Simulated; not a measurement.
Species: At II. Configuration: [Hg] 6p4.

Method: Dirac Kohn-Sham, PBEsol, spin-unpolarised, spherical densities, point nucleus; open shells are shared between the two j in proportion to 2j + 1; computed with a radial shooting solver on a logarithmic mesh with Libxc functionals.

Energy parts (hartree):
| part | energy |
|---|---|
| total | -22921.2684 |
| kinetic | 27071.5012 |
| electron-nucleus | -58314.2192 |
| Hartree | 8730.8476 |
| exchange-correlation | -409.3979 |

Orbitals (lengths in bohr, moments of r in powers of bohr; <r^-3> diverges for s and p1/2; r(90%) holds 90 % of the orbital's charge):
| orbital | occ. | eigenvalue (hartree) | r(90%) | <r^-3> | small-component weight |
|---|---|---|---|---|---|
| 1s1/2 | 2 | -3518.209 | 0.0281 | - | 1.06e-01 |
| 2s1/2 | 2 | -637.4723 | 0.100 | - | 2.47e-02 |
| 2p1/2 | 2 | -612.9766 | 0.0872 | - | 2.47e-02 |
| 2p3/2 | 4 | -517.4508 | 0.0995 | 26560 | 2.15e-02 |
| 3s1/2 | 2 | -155.7475 | 0.244 | - | 8.35e-03 |
| 3p1/2 | 2 | -144.6735 | 0.235 | - | 8.29e-03 |
| 3p3/2 | 4 | -123.1402 | 0.259 | 6366 | 7.35e-03 |
| 3d3/2 | 4 | -105.1480 | 0.233 | 1123 | 7.24e-03 |
| 3d5/2 | 6 | -100.6203 | 0.240 | 901.2 | 7.00e-03 |
| 4s1/2 | 2 | -36.91388 | 0.521 | - | 2.92e-03 |
| 4p1/2 | 2 | -32.06081 | 0.527 | - | 2.83e-03 |
| 4p3/2 | 4 | -26.67961 | 0.577 | 1600 | 2.46e-03 |
| 4d3/2 | 4 | -18.82478 | 0.595 | 259.0 | 2.26e-03 |
| 4d5/2 | 6 | -17.82164 | 0.611 | 202.8 | 2.17e-03 |
| 4f5/2 | 6 | -7.58226 | 0.653 | 46.53 | 1.81e-03 |
| 4f7/2 | 8 | -7.34358 | 0.662 | 43.94 | 1.78e-03 |
| 5s1/2 | 2 | -7.15730 | 1.12 | - | 8.38e-04 |
| 5p1/2 | 2 | -5.42307 | 1.20 | - | 7.48e-04 |
| 5p3/2 | 4 | -4.32365 | 1.32 | 323.3 | 6.31e-04 |
| 5d3/2 | 4 | -1.86249 | 1.64 | 38.15 | 4.43e-04 |
| 5d5/2 | 6 | -1.71806 | 1.69 | 29.23 | 4.16e-04 |
| 6s1/2 | 2 | -1.02182 | 2.77 | - | 1.56e-04 |
| 6p1/2 | 1.33333 | -0.62417 | 3.32 | - | 1.10e-04 |
| 6p3/2 | 2.66667 | -0.49968 | 3.76 | 35.18 | 8.54e-05 |
| 7s1/2 | 0 | -0.19659 | 7.24 | - | 2.44e-05 |

The highest occupied level is 6p3/2 at -13.597 eV. The density falls to 0.001 e/bohr^3 at r = 4.32 bohr. For comparison, the ionisation energy in NIST's Atomic Spectra Database is 17.88 eV (semi-empirical). In exact Kohn-Sham theory the highest level is minus the ionisation energy, but local and semilocal functionals leave it too shallow, through self-interaction and a potential that decays too fast; potentials with the right tail come closer. Summed over all electrons, <r^2> = 63.83 bohr^2, which gives a Langevin (diamagnetic) susceptibility term of -50.6 x 10^-6 cm^3/mol.

Beside tabulated values, note that spin-unpolarised runs miss the spin-polarisation part of the exchange energy of open shells.

The run behind this took 0.24 s of wall time on one thread (processor not recorded).
